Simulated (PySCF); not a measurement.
Predicted microwave data (PBE0/pcSseg-1 in PySCF (dipole) on a GFN2-xTB geometry, gas phase) for one isomer of C4H10FNSi2:

```
Rotational constants : A = 2764, B = 723.0, C = 598.6 MHz
Dipole components    : |μa| = 1.41 D, |μb| = 1.80 D, |μc| = 0.25 D
Inertial defect      : -37.59 u·Å²
κ                    : -0.89
```

Question: Which structure is it? (One computed conformer of each.)
A. `[F:1][SiH2:2][N:3]1[CH2:4][SiH2:5][C:6]12[CH2:7][CH2:8]2` with F1–Si2–N3–C4 35°
B. `[N:1]#[C:2][SiH2:3][SiH2:4][CH2:5][CH2:6][CH2:7][F:8]` with C2–Si3–Si4–C5 -9°, Si3–Si4–C5–C6 -85°, Si4–C5–C6–C7 64°, C5–C6–C7–F8 -68°
C. `[CH:1]#[C:2][SiH2:3][CH2:4][Si@@H:5]([F:6])[NH:7][CH3:8]` with C2–Si3–C4–Si5 -54°, Si3–C4–Si5–F6 78°, C4–Si5–N7–C8 -170°

Answer: C. It is C#C[SiH2]C[Si@@H](F)NC, an asymmetric top, point group C1. The candidates at the same level (rigid rotor, commonest isotopes):

```tsv
SMILES	A (MHz)	B (MHz)	C (MHz)	μa (D)	μb (D)	μc (D)	Δ (u·Å²)	point group	rotor
N#C[SiH2][SiH2]CCCF	1576	1160	910.2	2.34	1.92	0.34	-201.33	C1	asymmetric top
F[SiH2]N1C[SiH2]C12CC2	2252	1076	799.1	2.45	0.30	0.57	-61.65	C1	asymmetric top
C#C[SiH2]C[Si@@H](F)NC	2764	723.0	598.6	1.41	1.80	0.25	-37.59	C1	asymmetric top
```

`F[SiH2]N1C[SiH2]C12CC2` has B 49 % too high; `N#C[SiH2][SiH2]CCCF` has B 60 % too high. No structure here is proved a minimum.

Cost: 3 timed runs behind this (PBE0/pcSseg-1 NMR shielding; inputs of 18 atoms) took 36 to 98 s of wall time each, on one thread of various Arm Neoverse and Intel Xeon processors. The hosts were shared with other jobs.
